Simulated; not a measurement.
Isomers of CH8BFSi2, relaxed with PBE0-D4/def2-TZVP; electronic energies, one conformer each and not always the lowest. Functionals use def2-TZVPP; CBS adds triple-zeta CCSD(T) − MP2 to the MP2 limit of def2-TZVPP and def2-QZVPP.

(1) Order them by energy at frozen-core CCSD(T)/CBS, lowest first. (Estimate.)
A. `BC([SiH3])[SiH2]F`
B. `B[SiH2][SiH](C)F`
C. `BC(F)[SiH2][SiH3]`
D. `C[SiH](F)B[SiH3]`
E. `FB([SiH3])C[SiH3]`
F. `FC([SiH3])B[SiH3]`
G. `BC(F)([SiH3])[SiH3]`
H. `B[Si](C)(F)[SiH3]`

(2) How do MP2/CBS(def2), HF/CBS(def2), B3LYP, PBE-D4 place them (kJ/mol, against `BC([SiH3])[SiH2]F`)? (Best estimate.)

Results:

(1) A (0.0 kJ/mol), E (30.8 kJ/mol), B (55.5 kJ/mol), H (65.0 kJ/mol), D (70.7 kJ/mol), G (265.6 kJ/mol), C (272.8 kJ/mol), F (287.0 kJ/mol).

(2) Computed: 
```csv
isomer,MP2/CBS(def2),HF/CBS(def2),B3LYP,PBE-D4
`FC([SiH3])B[SiH3]`,307.6,306.2,266.4,241.6
`B[Si](C)(F)[SiH3]`,79.8,66.0,50.3,42.0
`C[SiH](F)B[SiH3]`,86.4,66.6,56.0,53.4
`BC(F)[SiH2][SiH3]`,293.8,285.0,249.1,227.7
`FB([SiH3])C[SiH3]`,43.2,32.5,13.8,5.6
`BC(F)([SiH3])[SiH3]`,280.7,272.3,248.2,235.8
`B[SiH2][SiH](C)F`,69.4,56.6,40.9,33.2
```

B3LYP here is the variant with VWN-RPA as its local correlation; programs differ in this.

Wall-clock times of runs on species here (13 atoms): PBE-D4/def2-TZVPP single point (8 runs), 2.2 to 3.7 s each; CCSD(T)/def2-TZVPP single point (8 runs), 75 s to 4.4 min each. They ran on 4 threads of various AMD EPYC, Arm Neoverse and Intel Xeon processors (where recorded). Some hosts were shared with other jobs. The program was a development build.
